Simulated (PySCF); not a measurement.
Isomers of C3HF2NS, one GFN2-xTB conformer each. Single-point energies are computed at PBE0/pcSseg-1 (PySCF, gas phase, no added dispersion term), electronic only.

| SMILES | GFN2-xTB relative energy (kJ/mol) |
| --- | --- |
| Fc1csc(F)n1 | 0.0 |
| Fc1ncsc1F | 24.3 |

Problem. What does PBE0/pcSseg-1 give for the same structures?

Solution. 
```tsv
SMILES	PBE0/pcSseg-1 E (Eh)	PBE0/pcSseg-1 (kJ/mol)	GFN2-xTB (kJ/mol)	point group
Fc1csc(F)n1	-766.94940	0.0	0.0	Cs
Fc1ncsc1F	-766.93326	42.4	24.3	Cs
```

Both levels put the same isomer lowest. 

Problem. Which frontier levels, dipoles and rotational constants go with these structures?

Solution. 
```csv
SMILES,"HOMO (eV, PBE0/pcSseg-1)",LUMO (eV),dipole (D),"A, B, C (MHz)"
Fc1csc(F)n1,-7.44,-1.13,2.68,"4220, 1942, 1330"
Fc1ncsc1F,-7.42,-1.31,2.68,"3357, 2490, 1430"
```

---

Isomers of [C5H3O3]- (charge -1), one GFN2-xTB conformer each. Single-point energies are computed at PBE0/pcSseg-1 (PySCF, gas phase, no added dispersion term), electronic only.

Question: Rank them by PBE0/pcSseg-1 energy, lowest first (kJ/mol).
A. `O=C([O-])c1ccco1`
B. `[CH3:1][C:2](=[O:3])[C:4]#[C:5][C:6](=[O:7])[O-:8]` (charge -1) with C4–C5–C6–O7 -7°

Answer: A (0.0), B (105.6).

GFN2-xTB itself gives, in the same order: 0.0, 144.3. Both levels put the same isomer lowest.

Cost: 4 timed runs behind this (PBE0/pcSseg-1 NMR shielding; inputs of 8 to 11 atoms) took 8.7 to 16 s of wall time each, on one thread (processor not recorded).
